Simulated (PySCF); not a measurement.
## Telling isomers of C5H4F4O apart by NMR

PySCF 2.14 calculation with B3LYP/pcJ-1 coupling constants (spin–dipole term left out of most H,H and C,H couplings), GFN2-xTB structure and σ from GIAO-PBE0/pcSseg-1; a single conformation, equivalent nuclei averaged, no solvent, relativity neglected.

δ = σ(ref) − σ, references computed at the same level: TMS for ¹H, ¹³C. Multiplet labels drop J under 1 Hz and among equivalent protons, and merge close values. Unscaled 3J(H,H) run several per cent high. Splittings of carbon signals by F and P are missing where no couplings were computed. Where no couplings were computed, multiplicities follow the n + 1 count of equivalent neighbours, and m marks all less simple cases (inequivalent or close neighbours, rings, F or P nearby). One-bond C–F couplings are unscaled and too large by tens of Hz. Shifts are as computed. Against solution values, carbons near 30 ppm lie about +3 ppm off and those near 130 ppm about +5 ppm. Of 1211 compounds with measured shifts, 218 miss one by over three times the rms of a fit or turn the order of signals round; such compounds aren't used in these exercises.

(1) Tabulate the signals of `FC1=C(C(F)(F)F)COC1`, `C=C(O/C=C\F)C(F)(F)F`, `FC1=COC[C@@H]1C(F)(F)F` and their relative energies.

(2) What is the quickest way to tell FC1=C(C(F)(F)F)COC1 from FC1=COC[C@@H]1C(F)(F)F?

(3) What is the quickest way to tell C=C(O/C=C\F)C(F)(F)F from FC1=COC[C@@H]1C(F)(F)F?

(4) What is the quickest way to tell FC1=C(C(F)(F)F)COC1 from C=C(O/C=C\F)C(F)(F)F?

Results:

(1) 
```json
{"SMILES": "FC1=C(C(F)(F)F)COC1", "carbon types": "3×C 2×CH2", "δC": "168.5, 129.7, 110.7, 77.1, 76.2", "δH": "5.19 (m, 2H), 5.01 (m, 2H)", "E rel. (kcal/mol)": "1.5"}
{"SMILES": "C=C(O/C=C\\F)C(F)(F)F", "carbon types": "2×C 2×CH 1×CH2", "δC": "154.8, 143.0, 131.3, 129.0, 104.7", "δH": "6.41 (m, 1H), 5.98 (m, 1H), 5.81 (m, 1H), 5.03 (m, 1H)", "E rel. (kcal/mol)": "23.8"}
{"SMILES": "FC1=COC[C@@H]1C(F)(F)F", "carbon types": "2×C 2×CH 1×CH2", "δC": "152.1, 140.1, 134.6, 71.2, 51.8", "δH": "6.66 (m, 1H), 4.76 (m, 1H), 4.71 (m, 1H), 3.86 (m, 1H)", "E rel. (kcal/mol)": "0.0"}
```

Energies are electronic energies at PBE0/pcSseg-1 on these geometries, without zero-point or thermal terms, each for the one conformer computed, which needn't be the lowest.

(2) Both give the same number of carbon signals, but DEPT or the intensities differ. The first has a fully substituted alkene carbon (C) at 110.7 ppm, the second an alkene carbon bearing oxygen (CH) at 140.1 ppm. Their most deshielded carbons lie at 168.5 and 152.1 ppm. In the proton spectra the most deshielded non-exchanging signals are 5.19 (m, 2H) and 6.66 (m, 1H).

(3) Both give the same number of carbon signals, with the same numbers of each carbon type, so the positions decide. The first has a β carbon of an enol-ether or enamine type C=C (CH2) at 104.7 ppm, the second an allylic sp3 CH at 51.8 ppm. Their most deshielded carbons lie at 154.8 and 152.1 ppm.

(4) Both give the same number of carbon signals, but DEPT or the intensities differ. The first has an allylic sp3 CH2 bonded to O at 76.2 ppm, the second a β carbon of an enol-ether or enamine type C=C (CH) at 143.0 ppm. Their most deshielded carbons lie at 168.5 and 154.8 ppm. In the proton spectra the most deshielded non-exchanging signals are 5.19 (m, 2H) and 6.41 (m, 1H).

Wall time of the runs with 14 atoms in the input: PBE0/pcSseg-1 NMR shielding (3 runs), 25 to 36 s each; B3LYP/pcJ-1 indirect spin-spin coupling, 2.9 min. They ran on one thread of various Arm Neoverse and Intel Xeon processors (where recorded). This isn't a like-for-like benchmark. Some hosts were shared with other jobs.
